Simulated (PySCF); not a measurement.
## How the electrostatic solvation energy scales with the dielectric constant

System: methoxysilane, CH$_{3}$OSiH$_{3}$ (CH$_{6}$OSi), singlet, at a GFN2-xTB geometry. Level: M062X/6-31G in PySCF. Sums are taken with unrounded values, so a last digit can differ.

IEF-PCM at a fixed geometry gives E(solvent) - E(gas) = -3.18 kcal/mol in water (ε = 78.3553). Other solvents: dimethylsulfoxide (ε = 46.826), acetonitrile (ε = 35.688), tetrahydrofuran (ε = 7.4257).

Estimate the other solvents by scaling with f(ε) = (ε - 1)/(2ε + 1) (Onsager, for a dipole).

f = 0.4905 for water; each estimate is -3.18 × f(ε)/0.4905.
| solvent | f(ε) | estimate (kcal/mol) | IEF-PCM run (kcal/mol) |
|---|---|---|---|
| dimethylsulfoxide | 0.4842 | -3.14 | -3.13 |
| acetonitrile | 0.4793 | -3.11 | -3.10 |
| tetrahydrofuran | 0.4054 | -2.63 | -2.55 |
The scaling leaves out higher multipoles, the cavity's shape and the solute's polarisation. Cavity and dispersion terms are in neither column.
